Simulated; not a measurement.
Excited configurations of neutral berkelium: one electron is placed in a higher orbital outside [Rn] 5f9 7s1. The ground configuration is [Rn] 5f9 7s2. All-electron calculation, Dirac Kohn-Sham, LDA (Slater exchange, Perdew-Wang correlation), spin-unpolarised, spherical densities, finite nucleus; open shells fill j = l - 1/2 first; Fermi nuclear charge, rms radius 5.82 fm (estimated from 0.836 A^(1/3) + 0.57 fm). Program: a radial shooting solver on a logarithmic mesh with Libxc functionals. Excitation = E - E(ground); binding = E(ion) - E, where the ion is the core of charge +1; n* = 1/sqrt(2 binding) in atomic units, and the quantum defect is n - n*.

outer orbital  excitation (eV)  binding (eV)     n*  quantum defect
6d3/2                    2.812         3.962  1.853           4.147
6f5/2                    5.847         0.927  3.832           2.168
7p1/2                    2.778         3.995  1.845           5.155
7d3/2                    5.305         1.468  3.044           3.956
7f5/2                    6.125         0.648  4.581           2.419

The Delta-SCF ionisation energy is 6.774 eV (NIST Atomic Spectra Database: 6.198 eV, measured). Self-interaction in the functional shifts the binding energies and quantum defects, so they are the method's values and not measured ones. Spin polarisation and multiplet splitting are left out, so open shells lie too high by an amount that depends on their filling.

Beside tabulated values, note that spin-unpolarised runs miss the spin-polarisation part of the exchange energy of open shells.

Timing: 7 timed runs behind this needed 0.22 to 0.26 s of wall time each (median 0.24 s), on one thread (processor not recorded).
